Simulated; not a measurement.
Consider the redistribution: `N[AsH][SiH3]` + `BC[SiH3]` → `[SiH3]C[AsH][SiH3]` + `BN`.

Gas-phase electronic energies from the program, PBE0-D4/def2-TZVP geometries. CCSD(T)/CBS is the MP2 limit (def2-TZVPP, def2-QZVPP) plus CCSD(T) − MP2 in def2-TZVPP, frozen cores. This one scheme is used for every species. Functionals use def2-TZVPP. B3LYP here is the variant with VWN-RPA as its local correlation; programs differ in this. For As outer-core shells are correlated without core-valence functions, which leaves a few kJ/mol of doubt a bond. Scalar relativity is left out up to krypton. Each species was taken in one conformer, which may not be the lowest.

`N[AsH][SiH3]`:

Cartesian coordinates in Å:
```
N -1.118 -0.142 1.340
As -1.195 0.126 -0.503
Si 1.074 -0.422 -0.883
H -2.038 -0.049 1.750
H -0.484 0.480 1.823
H -0.901 1.632 -0.607
H 1.469 0.072 -2.230
H 1.238 -1.897 -0.833
H 1.955 0.199 0.144
```

`BC[SiH3]`:

Z-matrix (Å, degrees):
```
C
Si 1 1.896
B 1 1.532 2 106.4
H 1 1.094 2 104.2 3 -121.9
H 1 1.094 2 104.4 3 122.1
H 2 1.486 1 111.0 3 -59.0
H 2 1.486 1 110.8 3 62.0
H 2 1.486 1 108.7 3 -178.5
H 3 1.198 1 120.6 2 88.6
H 3 1.198 1 120.7 2 -87.3
```

`[SiH3]C[AsH][SiH3]`:

Cartesian coordinates in Å:
```
Si 0.375 -0.262 2.354
C 0.667 -0.057 0.516
As -0.726 1.095 -0.313
Si -0.460 0.273 -2.511
H 1.477 -1.042 2.981
H 0.299 1.071 3.009
H -0.907 -0.980 2.583
H 1.622 0.448 0.351
H 0.714 -1.034 0.031
H -1.895 0.154 -0.040
H -1.587 0.734 -3.364
H -0.392 -1.214 -2.542
H 0.813 0.814 -3.057
```

`BN`:

Z-matrix (Å, degrees):
```
B
N 1 1.385
H 1 1.197 2 119.0
H 1 1.197 2 119.0 3 -180.0
H 2 1.006 1 123.2 3 -0.0
H 2 1.006 1 123.2 3 180.0
```

```json
{"level": "PBE-D4", "ΔE (eV)": "-1.47"}
{"level": "PBE0-D4", "ΔE (eV)": "-1.47"}
{"level": "B3LYP-D4", "ΔE (eV)": "-1.48"}
{"level": "ωB97M-V", "ΔE (eV)": "-1.45"}
{"level": "PBE", "ΔE (eV)": "-1.44"}
{"level": "r2SCAN", "ΔE (eV)": "-1.44"}
{"level": "MP2/def2-TZVPP", "ΔE (eV)": "-1.54"}
{"level": "CCSD(T)/def2-TZVPP", "ΔE (eV)": "-1.50"}
```

Q: What does CCSD(T)/CBS give? (Estimate.)

A: Computed: -1.49 eV. The listed levels differ from it by 0.02, 0.02, 0.01, 0.04, 0.05, 0.05, -0.05, -0.01 eV.

Largest T1 diagnostic among the species: 0.012.

In def2-TZVPP, CCSD(T) changes the Hartree–Fock value by −0.12 eV (the triples alone add −0.02 eV) and MP2 changes it by −0.16 eV. The D4 term adds −0.04 eV with B3LYP and −0.03 eV with PBE0; it sums over pairs of atoms, weighted by their polarisabilities, and B3LYP, whose exchange is more repulsive, gets the larger term.

CCSD(T)/CBS has its own doubt, a few kJ/mol and more with outer-core shells, so smaller differences from it don't rank the levels.

Wall-clock times of runs on species here (6 to 13 atoms): PBE-D4/def2-TZVPP single point (4 runs), 0.7 to 3.9 s each on 2 to 4 threads; B3LYP-D4/def2-TZVPP single point (4 runs), 0.8 to 9 s each on 2 to 4 threads; wB97M-V/def2-TZVPP single point (4 runs), 2.2 to 20 s each on 2 to 4 threads; CCSD(T)/def2-QZVPP single point, 18 s on 2 threads; PBE0-D4/def2-TZVP relaxation (4 runs), 3.3 to 89 s each on 2 to 4 threads; PBE0-D4/def2-TZVP vibrational analysis (3 runs), 9 s to 2.5 min each on 2 threads. The processor was Arm Neoverse V1 (where recorded). Some hosts were shared, so the times are rough. The program was a development build.
